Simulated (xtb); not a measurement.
xtb input (GFN2-xTB):

```bash
xtb mol.xyz --gfn 2 --ohess tight --chrg -1 --uhf 0
```
mol.xyz:
```
4

Si    -0.01958106    -0.01495630     0.45748720
F     -1.38891770    -0.65464970    -0.11495398
F     -0.23371565     1.46529232    -0.11024047
Cl     1.58425925    -0.83754836    -0.28963173
```

Output:

```
           -------------------------------------------------
          |                Calculation Setup                |
           -------------------------------------------------

           -------------------------------------------------
          |                 G F N 2 - x T B                 |
           -------------------------------------------------

        Reference                      10.1021/acs.jctc.8b01176
      * Hamiltonian:
        H0-scaling (s, p, d)           1.850000    2.230000    2.230000
        zeta-weighting                 0.500000
      * Dispersion:
        s8                             2.700000
        a1                             0.520000
        a2                             5.000000
        s9                             5.000000
      * Repulsion:
        kExp                           1.500000    1.000000
        rExp                           1.000000
      * Coulomb:
        alpha                          2.000000
        third order                    shell-resolved
        anisotropic                    true
        a3                             3.000000
        a5                             4.000000
        cn-shift                       1.200000
        cn-exp                         4.000000
        max-rad                        5.000000

          ...................................................
          :                      SETUP                      :
          :.................................................:
          :  # basis functions                  28          :
          :  # atomic orbitals                  26          :
          :  # shells                           10          :
          :  # electrons                        26          :
          :  max. iterations                   250          :
          :  Hamiltonian                  GFN2-xTB          :
          :  restarted?                      false          :
          :  GBSA solvation                  false          :
          :  PC potential                    false          :
          :  electronic temp.          300.0000000     K    :
          :  accuracy                    1.0000000          :
          :  -> integral cutoff          0.2500000E+02      :
          :  -> integral neglect         0.1000000E-07      :
          :  -> SCF convergence          0.1000000E-05 Eh   :
          :  -> wf. convergence          0.1000000E-03 e    :
          :  Broyden damping             0.4000000          :
          :  net charge                         -1          :
          :  unpaired electrons                  0          :
          ...................................................

 iter      E             dE          RMSdq      gap      omega  full diag
   1    -16.0835483 -0.160835E+02  0.173E+01    4.40       0.0  T
   2    -16.0879431 -0.439482E-02  0.115E+01    4.52       1.0  T
   3    -16.0882824 -0.339229E-03  0.154E+00    4.68       1.0  T
   4    -16.0891781 -0.895770E-03  0.921E-01    4.70       1.0  T
   5    -16.0892862 -0.108075E-03  0.215E-01    4.72       1.0  T
   6    -16.0892985 -0.122469E-04  0.972E-02    4.72       1.0  T
[...]
     3   9 F    1.042 --     1 Si   0.993
     4  17 Cl   0.559 --     1 Si   0.523
 ---------------------------------------------------------------------------

Topologies differ in total number of bonds
Writing topology from bond orders to xtbtopo.mol

molecular dipole:
                 x           y           z       tot (Debye)
 q only:       -1.175       0.648       1.390
   full:       -0.960       0.540       0.264       2.879
molecular quadrupole (traceless):
                xx          xy          yy          xz          yz          zz
 q only:       -6.631       4.309      -0.890       1.698      -1.000       7.521
  q+dip:       -5.165       3.961       0.128       1.794      -0.976       5.037
   full:       -3.745       3.584       1.019       0.677      -0.372       2.726

           -------------------------------------------------
          |                Geometry Summary                 |
           -------------------------------------------------

      molecular mass/u    :      101.5352426
   center of mass at/Å    :        0.2436393      -0.1469117      -0.0130078
  moments of inertia/u·Å² :        0.7135161E+02   0.1679140E+03   0.2044184E+03
rotational constants/cm⁻¹ :        0.2362614E+00   0.1003944E+00   0.8246631E-01

           -------------------------------------------------
          |               Frequency Printout                |
           -------------------------------------------------
 projected vibrational frequencies (cm⁻¹)
eigval :       -0.00    -0.00    -0.00     0.00     0.00     0.00
eigval :      142.25   154.78   267.71   311.16   621.87   664.77
 reduced masses (amu)
   1: 29.78   2: 26.65   3: 23.57   4: 22.59   5: 21.98   6: 34.22   7: 22.80   8: 28.98
   9: 26.91  10: 21.38  11: 22.90  12: 22.85
 IR intensities (km·mol⁻¹)
   1:  5.46   2:  7.87   3:  1.76   4:  6.85   5:  1.19   6:  6.92   7:  0.33   8: 22.92
   9:166.68  10: 38.22  11:227.99  12:184.99
 Raman intensities (Ä⁴*amu⁻¹)
   1:  0.00   2:  0.00   3:  0.00   4:  0.00   5:  0.00   6:  0.00   7:  0.00   8:  0.00
   9:  0.00  10:  0.00  11:  0.00  12:  0.00
 output can be read by thermo (or use thermo option).
 writing <g98.out> molden fake output.
 recommended (thermochemical) frequency scaling factor: 1.0
           -------------------------------------------------
          |             Thermodynamic Functions             |
           -------------------------------------------------

cs  symmetry found (for desy threshold:  0.10E+00) used in thermo

          ...................................................
          :                      SETUP                      :
          :.................................................:
          :  # frequencies                           6      :
          :  # imaginary freq.                       0      :
          :  linear?                             false      :
          :  only rotor calc.                    false      :
          :  symmetry                               cs      :
          :  rotational number                       1      :
          :  scaling factor                  1.0000000      :
Note: The following floating-point exceptions are signalling: IEEE_UNDERFLOW_FLAG IEEE_DENORMAL
normal termination of xtb
          :  rotor cutoff                   50.0000000 cm⁻¹ :
          :  imag. cutoff                  -20.0000000 cm⁻¹ :
          :.................................................:

    mode    ω/cm⁻¹     T·S(HO)/kcal·mol⁻¹    T·S(FR)/kcal·mol⁻¹   T·S(vib)
   ------------------------------------------------------------------------
       1    142.25    -0.82689 ( 98.50%)    -0.74658 (  1.50%)    -0.82569
       2    154.78    -0.77895 ( 98.92%)    -0.72158 (  1.08%)    -0.77834
       3    267.71    -0.48031 ( 99.88%)    -0.55937 (  0.12%)    -0.48040
   ------------------------------------------------------------------------

   temp. (K)  partition function   enthalpy   heat capacity  entropy
                                   cal/mol     cal/K/mol   cal/K/mol   J/K/mol
 298.15  VIB   7.45                 1528.922      9.053      9.112
         ROT  0.120E+06              888.752      2.981     26.215
         INT  0.890E+06             2417.675     12.033     35.327
         TR   0.990E+27             1481.254      4.968     39.745
         TOT                        3898.9286    17.0016    75.0724   314.1031

       T/K    H(0)-H(T)+PV         H(T)/Eh          T*S/Eh         G(T)/Eh
   ------------------------------------------------------------------------
    298.15    0.621334E-02    0.111399E-01    0.356693E-01   -0.245294E-01
   ------------------------------------------------------------------------

         :::::::::::::::::::::::::::::::::::::::::::::::::::::
         ::                  THERMODYNAMIC                  ::
         :::::::::::::::::::::::::::::::::::::::::::::::::::::
         :: total free energy         -16.111673964345 Eh   ::
         ::.................................................::
         :: total energy              -16.087144566861 Eh   ::
         :: zero point energy           0.004926600753 Eh   ::
         :: G(RRHO) w/o ZPVE           -0.029455998237 Eh   ::
         :: G(RRHO) contrib.           -0.024529397484 Eh   ::
         :::::::::::::::::::::::::::::::::::::::::::::::::::::

optimized geometry written to: xtbopt.xyz

           -------------------------------------------------
          | TOTAL ENERGY              -16.087144566861 Eh   |
          | TOTAL ENTHALPY            -16.076004627893 Eh   |
          | TOTAL FREE ENERGY         -16.111673964345 Eh   |
          | GRADIENT NORM               0.000102974097 Eh/α |
          | HOMO-LUMO GAP               4.404346619989 eV   |
           -------------------------------------------------

------------------------------------------------------------------------
------------------------------------------------------------------------
 total:
 SCF:
 ANC optimizer:
 analytical hessian:
```
